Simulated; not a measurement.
Harmonic frequencies (cm⁻¹) at PBE0-D4/def2-TZVP from the program: 91, 105, 182, 214, 287, 363, 457, 602, 638, 713, 864, 1164, 1182, 1391, 1648, 2652, 2994, 3404.

Each molecule was computed in one conformer, which needn't be the lowest.

(1) Which molecule is it?
A. `F[CH]1[NH][Al]1[SH]`
B. `N[C]1(F)[AlH][S]1`
C. `N=[CH][Al]([F])[SH]`
D. `[F][Al]1[NH]C[S]1`

## Answers

(1) C.

Wall-clock times of runs on species here: PBE0-D4/def2-TZVP vibrational analysis (4 runs), 2.4 to 3.1 min each. They ran on 2 threads of various AMD EPYC and Arm Neoverse processors. Shared hosts; development build.
